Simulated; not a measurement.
Input (RPA@PBE/cc-pVQZ):

Input:
```yaml
crystal:
  periodic: [false, false, false]
  atoms:
    - {symbol: Ge, position_ang: [0.01490925, -0.00173331, -0.04323745]}
    - {symbol: H, position_ang: [-1.12847948, -1.21083991, -0.61054052]}
    - {symbol: H, position_ang: [0.45515795, -0.83933470, 1.23571956]}
    - {symbol: H, position_ang: [-1.09840494, 0.91411704, 0.62972293]}
    - {symbol: H, position_ang: [1.29463033, 1.19152362, 0.12869629]}
basis:
  gaussian:
    orbitals: cc-pVQZ
hamiltonian:
  xc: pbe
total_charge: -1
magnetization: {spin_polarized: true, initial_magnetization: 1}
correlation: {method: rpa, electrons: outside_noble_gas}
```

End of the output:

```
integrals: 0.32 GiB planned
1102 factors; integrals over basis functions are off by at most 9.0e-4 eV
mean field: 0.78 GiB planned
mean field evaluation 1: about -56572.5683 eV, gradient 2.4e1 eV
mean field evaluation 2: about -56572.5663 eV, gradient 2.4e1 eV
mean field evaluation 4: about -56573.9688 eV, gradient 2.3e0 eV
mean field evaluation 8: about -56574.0113 eV, gradient 4.5e-2 eV
mean field evaluation 16: about -56574.0113 eV, gradient 3.6e-6 eV
mean field -56574.01131097 eV, -2079.0565684362 hartree, gradient 3.6e-6 eV, S^2 0.754997; 0 other end points of the search recorded, 0 dependent functions left out
14 core orbitals not correlated
reference -56534.72212407 eV, -2077.6127174484 hartree; 5, 4 occupied and 169, 170 virtual orbitals, 1102 factors
Total energy: -56544.52627959 eV, -2077.9730135184 hartree
```
